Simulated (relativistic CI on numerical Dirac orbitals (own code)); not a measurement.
Am69+: sensitivity of the levels to the model

Base calculation: Dirac-Coulomb-Breit CI, separate exchange-only KLI orbitals for each configuration, QED by a radiative potential, unscaled Slater integrals.

CI space (outside the closed core [Ne]): 3s²3p⁶3d⁸, 3s²3p⁵3d⁹, 3s²3p⁴3d¹⁰, 3s3p⁶3d⁹, 3p⁶3d¹⁰, 3s3p⁵3d¹⁰, 3s²3p⁶3d⁷4s, 3s²3p⁶3d⁷4p, 3s²3p⁴3d⁹4s, 3s²3p⁶3d⁷4d, 3s²3p⁵3d⁸4s, 3s²3p⁴3d⁹4p, 3s²3p⁶3d⁷4f, 3s²3p⁴3d⁹4d, 3s²3p⁵3d⁸4p, 3s3p⁵3d⁹4s, 3s²3p⁶3d⁶4s², 3s²3p⁵3d⁸4d, 3s3p⁵3d⁹4p, 3s²3p⁶3d⁶4s4p, 3s²3p⁵3d⁸4f, 3s3p⁶3d⁸4s, 3s²3p⁶3d⁷5s, 3s3p⁵3d⁹4d, 3s²3p⁶3d⁶4s4d, 3s²3p⁶3d⁶4p², 3s²3p⁵3d⁷4s², 3s²3p⁶3d⁷5p, 3p⁶3d⁹4s, 3s²3p⁶3d⁶4p4d, 3s3p⁶3d⁸4p, 3s²3p⁶3d⁷5d, 3s²3p⁵3d⁷4s4p, 3s²3p⁶3d⁷5f, 3p⁶3d⁹4p, 3s²3p⁶3d⁷5g. Levels of other configurations are missing.

Variants: (1) QED terms removed; (2) only the first 3 configurations. Shifts of the energy above 3s²3p⁶3d⁸ ³F4, in eV, for the lowest level and the first level of each name with at least 55 % of one term (blank where a level changes its place among those of its configuration and J or its character, or is not in the variant):

| Level | Base | Δ(1) | Δ(2) |
| --- | --- | --- | --- |
| 3s²3p⁶3d⁸ ³F4 | 0.00 | 0.00 | 0.00 |
| 3s²3p⁶3d⁸ ¹S0 | 42.55 | +0.01 | -0.13 |
| 3s²3p⁶3d⁸ ³F3 | 219.70 | -0.51 | -0.13 |
| 3s²3p⁶3d⁸ ¹G4 | 239.01 | -0.51 | -0.03 |
| 3s²3p⁶3d⁸ ³P1 | 241.37 | -0.51 | -0.10 |
| 3s²3p⁶3d⁸ ³F2 | 449.30 | -1.02 | -0.13 |
| 3s²3p⁶3d⁸ ³P0 | 483.81 | -1.02 | -0.26 |
| 3s²3p⁵3d⁹ ³F°4 | 731.05 | +2.11 | -0.61 |
| 3s²3p⁵3d⁹ ³D°3 | 767.24 | +2.11 | +0.23 |
| 3s²3p⁵3d⁹ ¹P°1 | 782.79 | +2.12 | +1.15 |
| 3s²3p⁵3d⁹ ³P°0 | 982.97 | +1.60 | +0.16 |
| 3s²3p⁴3d¹⁰ ³P2 | 1505.82 | +4.11 | +1.51 |
| 3s²3p⁴3d¹⁰ ¹S0 | 1535.35 | +4.10 | +1.59 |
| 3s²3p⁵3d⁹ ³F°2 | 2064.10 | +1.37 | -0.42 |

At this charge energies of transitions that change n are usually good to better than 1 %, and those within a shell (Δn = 0) to a few per cent.

Ionisation energy from one configuration of each of the two ions, the ground ones as tabulated or assumed: base 8394.61 eV. The NIST ASD value (theoretical) is 8390 ± 50 eV.

LS names give the leading component of a level, which can be under half, so a name can repeat, a term be missing and a line seem to break the LS rules.

Cost: 3 timed runs behind this took 0.12 to 12 s of wall time each, on one thread (processor not recorded).
